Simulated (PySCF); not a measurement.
Bonds (- single, = double, # triple, : aromatic): F1-C2, C2:C3, C3:C4, C4:C5, C5:C6, C6-N7, N7:N8, N8:C9, C9:C10, C10-F11, C10:N12, C6:C13, C13:C2, N12:N7. C3 carries H14; C4 carries H15; C5 carries H16; C9 carries H17; C13 carries H18.

[PySCF 2.14.0 with density-fitted response routines: PBE0/pcSseg-1 with gauge-including orbitals; coordinates at the GFN2-xTB level; no relativistic terms; gas phase; one conformer]

Scale: ¹³C vs TMS (reference shieldings calculated alike).

Question: Do the ¹³C shifts follow the atomic charges (in e)? Tabulate both.

Answer: 
```tsv
atoms	hybridisation	δ (ppm)	σ para (ppm)	Hirshfeld	IAO	Mulliken	ESP-fitted
C2	sp2	173.5	-241	+0.09	+0.31	+0.35	+0.43
C10	sp2	173.2	-249	+0.11	+0.35	+0.41	+0.46
C6	sp2	144.9	-209	+0.05	+0.10	+0.32	-0.08
C4	sp2	136.4	-205	-0.04	-0.13	-0.05	-0.04
C9	sp2	125.3	-195	-0.03	-0.13	+0.04	-0.22
C3	sp2	120.6	-191	-0.07	-0.20	-0.14	-0.39
C5	sp2	118.7	-187	-0.06	-0.18	-0.08	-0.17
C13	sp2	110.9	-179	-0.07	-0.21	-0.14	-0.27
```

Correlation coefficients of δ with charge over these carbons: Hirshfeld +0.97, IAO +0.97, Mulliken +0.92, ESP-fitted +0.95; with the paramagnetic shielding -0.99. With so few points these coefficients are fragile. Charge is one influence among several: hybridisation and low-lying excitations act through the paramagnetic term.

Shifts are as computed. Against solution values, carbons near 30 ppm lie about +3 ppm off and those near 130 ppm about +5 ppm. Of 1211 compounds with measured shifts, 218 miss one by over three times the rms of a fit or turn the order of signals round; such compounds aren't used in these exercises.

Time and hardware: the PBE0/pcSseg-1 NMR shielding run behind this (18 atoms in its input) took 53 s of wall time on one thread of Arm Neoverse V1, with a peak memory of 1.1 GiB. The host was shared with other jobs, which can slow a run.
